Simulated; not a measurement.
Two isomers of C2H7ISi: A = `CC([SiH3])I`, B = `C[SiH](C)I`.

Calculated with an electronic-structure code (gas phase, PBE0-D4/def2-TZVP geometries, no zero-point term in ΔE). CCSD(T)/CBS adds triple-zeta CCSD(T) − MP2 to the extrapolated MP2 energy (def2 sets, frozen cores). Functionals use def2-TZVPP. B3LYP here is the variant with VWN-RPA as its local correlation; programs differ in this. Elements past krypton have def2 core potentials. For I outer-core shells are correlated without core-valence functions, which leaves a few kJ/mol of doubt a bond.

Question: Which is lower in electronic energy at CCSD(T)/CBS, and by how much? (An estimate is asked.)

Answer: Computed: B, by 44.3 kcal/mol.

Question: Give E(B) − E(A) in kcal/mol with CCSD(T)/def2-TZVPP, B3LYP, MP2/def2-TZVPP, ωB97M-V, B3LYP-D4, r2SCAN-D4, HF/def2-TZVPP. (An estimate is asked.)

Answer: the program gave: CCSD(T)/def2-TZVPP -43.2, B3LYP -45.2, MP2/def2-TZVPP -44.8, ωB97M-V -46.2, B3LYP-D4 -44.5, r2SCAN-D4 -46.9, HF/def2-TZVPP -46.9. None reverses the order clearly.

Largest T1 diagnostic: 0.009.

In def2-TZVPP, CCSD(T) changes the Hartree–Fock value by +3.7 kcal/mol (the triples alone add +0.8 kcal/mol) and MP2 changes it by +2.2 kcal/mol. From PBE to PBE0 (25 % exact exchange), in def2-TZVPP and without D4, E(B) − E(A) moves by −1.6 kcal/mol.

Wall times of runs on species here (11 atoms): PBE0-D4/def2-TZVPP single point (2 runs), 3.5 to 4.8 s each; r2SCAN-D4/def2-TZVPP single point (2 runs), 6 to 6.5 s each; PBE0-D4/def2-TZVP relaxation (2 runs), 21 to 27 s each; CCSD(T)/def2-TZVPP single point (2 runs), 3.8 to 4.4 min each. They ran on 4 threads of Arm Neoverse V1 or Arm Neoverse V2. The hosts were shared, and the program was a development build.
